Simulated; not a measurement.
Neutral bismuth, configuration [Hg] 6p3.

All-electron calculation, non-relativistic Kohn-Sham, PBE, spin-polarised, spherical densities, point nucleus; open shells are filled with parallel spins first (spin-orbit coupling, left out, can overturn this in heavy ions); relativity is left out, which matters for an element this heavy. Program: a radial shooting solver on a logarithmic mesh with Libxc functionals.

Energy parts (eV):
part                       energy
total                  -546930.14
kinetic                 546805.01
electron-nucleus      -1301119.85
Hartree                 217450.46
exchange-correlation    -10065.75

Orbitals (lengths in bohr, moments of r in powers of bohr; r(max) is where P^2 peaks):
orbital  occ.  eigenvalue (eV)      <r>   r(max)
1s up       1        -81022.55  0.01823  0.01210
1s down     1        -81022.52  0.01823  0.01210
2s up       1        -13692.77  0.07664  0.06568
2s down     1        -13692.76  0.07664  0.06568
2p up       3        -13192.62  0.06471  0.05091
2p down     3        -13192.60  0.06471  0.05091
3s up       1        -3283.383   0.1925   0.1788
3s down     1        -3283.366   0.1925   0.1788
3p up       3        -3044.730   0.1831   0.1680
3p down     3        -3044.707   0.1831   0.1680
3d up       5        -2599.276   0.1595   0.1316
3d down     5        -2599.256   0.1595   0.1316
4s up       1        -737.6178   0.4198   0.3961
4s down     1        -737.5829   0.4198   0.3961
4p up       3        -632.2804   0.4221   0.3943
4p down     3        -632.2425   0.4220   0.3943
4d up       5        -437.5942   0.4253   0.3847
4d down     5        -437.5539   0.4252   0.3847
4f up       7        -173.1008   0.4318   0.3376
4f down     7        -173.0562   0.4318   0.3376
5s up       1        -125.3194   0.9254   0.8562
5s down     1        -125.2158   0.9252   0.8564
5p up       3         -89.4083   0.9893   0.8981
5p down     3         -89.2957   0.9885   0.8982
5d up       5         -30.8059    1.217    1.026
5d down     5         -30.5450    1.208    1.026
6s up       1         -11.9215    2.470    2.135
6s down     1         -10.2342    2.450    2.097
6p up       3          -5.3391    3.071    2.549
6p down     0          -3.5686    3.149    2.525

The highest occupied level is 6p up at -5.339 eV. Spin moment in Bohr magnetons: 3. Summed over all electrons, <r^2> = 79.08 bohr^2, which gives a Langevin (diamagnetic) susceptibility term of -62.6 x 10^-6 cm^3/mol. The density falls to 0.001 e/bohr^3 at r = 4.84 bohr. The electron density at the nucleus is 4.111e+05 e/bohr^3.

Cost: the run behind this needed 0.46 s (wall time) on one thread (processor not recorded).
